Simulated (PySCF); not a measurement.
Someone meant to run MN15/3-21G (PySCF) on zinc atom (Zn), singlet.

The PySCF input:
```python
from pyscf import gto, scf, dft

mol = gto.Mole()
mol.atom = '''
    Zn    0.000000    0.000000    0.000000
'''
mol.basis = '3-21g'
mol.charge = 1
mol.spin = 0
mol.verbose = 4
mol.build()

mf = dft.RKS(mol)
mf.xc = 'mn15'
mf.kernel()
mf.analyze()
```

The log (banner, timings and long lists left out):

```
Traceback (most recent call last):
  File "input.py", line 11, in <module>
  File "site-packages/pyscf/gto/mole.py", line 2604, in build
  File "site-packages/pyscf/gto/mole.py", line 2392, in nelec
RuntimeError: Electron number 29 and spin 0 are not consistent
Note mol.spin = 2S = Nalpha - Nbeta, not 2S+1
```

Problem. What went wrong, and how is it mended?

Solution. The charge was typed as 1. The program stops before any SCF cycle: `RuntimeError: Electron number 29 and spin 0 are not consistent`. Mend: charge=0.
```diff
 mol.basis = '3-21g'
-mol.charge = 1
+mol.charge = 0
 mol.spin = 0
```
The mended run converges to -1770.28980 Eh.
